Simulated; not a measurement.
Species: Cm XXIX. Configuration: [Xe] 4f14.

Method: Dirac Kohn-Sham, HCTH/407, spin-unpolarised, spherical densities, finite nucleus; Fermi nuclear charge, rms radius 5.8153 fm; computed with a radial shooting solver on a logarithmic mesh with Libxc functionals.

Energy parts (eV):
part                       energy
total                  -844522.83
kinetic                1059826.21
electron-nucleus      -2149538.51
Hartree                 258855.84
exchange-correlation    -13666.37

Orbitals (lengths in bohr, moments of r in powers of bohr; <r^-3> diverges for s and p1/2):
orbital  occ.  eigenvalue (eV)  <r^-3>
1s1/2       2        -129104.5       -
2s1/2       2        -25154.48       -
2p1/2       2        -24355.97       -
2p3/2       4        -19617.03   41310
3s1/2       2        -7002.454       -
3p1/2       2        -6631.462       -
3p3/2       4        -5524.179   10470
3d3/2       4        -4934.224    1876
3d5/2       6        -4714.368    1406
4s1/2       2        -2369.114       -
4p1/2       2        -2197.904       -
4p3/2       4        -1898.228    2882
4d3/2       4        -1625.071   492.1
4d5/2       6        -1570.043   359.1
4f5/2       6        -1210.484   92.54
4f7/2       8        -1195.270   86.22
5s1/2       2        -1054.609       -
5p1/2       2        -981.3875       -
5p3/2       4        -890.8119   899.1

The highest occupied level is 5p3/2 at -890.81 eV. Summed over all electrons, <r^2> = 7.620 bohr^2, which gives a Langevin (diamagnetic) susceptibility term of -6.04 x 10^-6 cm^3/mol. The density falls to 0.001 e/bohr^3 at r = 1.45 bohr. The electron density at the nucleus is 8.664e+06 e/bohr^3. For comparison, the ionisation energy in NIST's Atomic Spectra Database is 910 eV (theoretical). In exact Kohn-Sham theory the highest level is minus the ionisation energy, but local and semilocal functionals leave it too shallow, through self-interaction and a potential that decays too fast; potentials with the right tail come closer.

The calculation behind this needed 0.18 s (wall time) on one thread (processor not recorded).
